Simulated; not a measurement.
A set of 12 reactions (ligand exchange), with CCSD(T)/CBS values in kJ/mol:

| reaction | ΔE |
| --- | --- |
| `C/N=C(\C)[SiH3]` + `N=C(N)O` → `N=C(N)O[SiH3]` + `C/C=N/C` | -106.3 |
| `[SiH3]C([SiH3])S` + `[OH][In]([Cl])[O][SiH3]` → `[SiH3][O][In]([Cl])[O][SiH3]` + `[SiH3]CS` | -96.7 |
| `[F][AlH][SiH2]Cl` + `CN[SiH3]` → `C[N]([SiH3])[AlH][F]` + `[SiH3]Cl` | -103.6 |
| `O[SiH2][SiH2]O` + `C[SeH]` → `C[Se][SiH2]O` + `O[SiH3]` | -81.0 |
| `OB/[C]([AlH2])=C\Cl` + `NCS` → `OBNCS` + `[AlH2]/[CH]=C/Cl` | -98.8 |
| `[NH2][Hf]([NH2])([OH])[F]` + NH₃ → `[NH2][Hf]([NH2])([NH2])[F]` + H₂O | 65.1 |
| `[AlH2][S][AlH][SiH3]` + `[BH2][AlH][OH]` → `[BH2][AlH][O][SiH3]` + `[AlH2][S][AlH2]` | -92.9 |
| `F[Si@@H](Cl)[Si@@H](F)Cl` + `[OH][GeH3]` → `F[SiH](Cl)[O][GeH3]` + `F[SiH2]Cl` | -162.1 |
| `[AlH2][BH]O[SiH3]` + `CCN` → `CC[NH][AlH2]` + `BO[SiH3]` | -142.7 |
| `[SiH3]C#[C][GeH3]` + `B[SiH2]N` → `B[SiH2]N[SiH3]` + `C#[C][GeH3]` | -17.7 |
| `C[Si](C)(C)[Ga]([Cl])[Cl]` + CH₃NH₂ → `C[NH][Ga]([Cl])[Cl]` + `C[SiH](C)C` | -10.9 |
| `N[SiH2]S[SiH2]N` + `O=CO` → `N[SiH2]OC=O` + `N[SiH2]S` | -19.1 |

Program: an electronic-structure code. Geometries: PBE0-D4/def2-TZVP. ΔE: electronic, gas phase. CCSD(T)/CBS is the MP2 limit (def2-TZVPP, def2-QZVPP) plus CCSD(T) − MP2 in def2-TZVPP, frozen cores. This one scheme is used for every species. Double bonds are as drawn, so ΔE can hold a change between cis and trans. DFT in def2-TZVPP. Elements past krypton have def2 core potentials. For Ga, Ge, Hf, In, Se outer-core shells are correlated without core-valence functions, which leaves a few kJ/mol of doubt a bond. Scalar relativity is left out up to krypton. One conformer a species, not always the lowest. Close contacts that the SMILES don't draw, and that count in the energies: H···Al 2.01 Å in `[AlH2][S][AlH][SiH3]`.

Task: Give the mean, mean absolute and largest difference (level minus CCSD(T)/CBS, kJ/mol) for: PBE-D4, r2SCAN-D4, PBE0-D4, ωB97X-V, PBE, r2SCAN, SCS-MP2/def2-TZVPP, CCSD/def2-TZVPP, CCSD(T)/def2-TZVPP, HF/def2-QZVPP, MP2/def2-QZVPP, SCS-MP2/def2-QZVPP, HF/CBS(def2), MP2/CBS(def2). (An estimate is asked.)

Result: The calculation gave: 
```tsv
level	mean	mean absolute	largest
PBE-D4	15.9	16.0	34.6
r2SCAN-D4	4.1	4.8	11.1
PBE0-D4	10.8	11.0	23.8
ωB97X-V	2.1	2.7	7.5
PBE	14.9	15.0	31.2
r2SCAN	3.8	4.4	10.2
SCS-MP2/def2-TZVPP	-6.4	7.1	-18.3
CCSD/def2-TZVPP	-3.0	4.1	-9.2
CCSD(T)/def2-TZVPP	-0.9	1.8	3.4
HF/def2-QZVPP	-15.9	17.6	-58.6
MP2/def2-QZVPP	-4.3	5.1	-11.6
SCS-MP2/def2-QZVPP	-6.3	6.9	-18.8
HF/CBS(def2)	-16.1	17.8	-59.0
MP2/CBS(def2)	-3.5	4.8	-11.2
```

The largest T1 diagnostic in the set is 0.016, for `O=CO` (customary mark 0.02).

CCSD(T)/CBS is a level of theory with its own doubt, and the functionals carry their triple-zeta basis error, so these figures describe this set and don't rank the functionals.

Wall times of runs on species here (3 to 16 atoms): PBE-D4/def2-TZVPP single point (48 runs), 0.25 to 17 s each on 2 to 4 threads, plus one NVIDIA H100 GPU for 2 of the runs; wB97X-V/def2-TZVPP single point (48 runs), 0.5 to 36 s each on 2 to 4 threads, plus one NVIDIA H100 GPU for 2 of the runs; CCSD(T)/def2-QZVPP single point (6 runs), 1.4 s to 8 min each on 2 to 4 threads, plus one NVIDIA H100 GPU for one of the runs; PBE0-D4/def2-TZVP vibrational analysis (39 runs), 0.8 s to 4.5 min each on 2 to 4 threads, plus one NVIDIA H100 GPU for one of the runs. They ran on various AMD EPYC, Arm Neoverse and Intel Xeon processors (where recorded). Some hosts and some GPUs were shared, and the program was a development build.
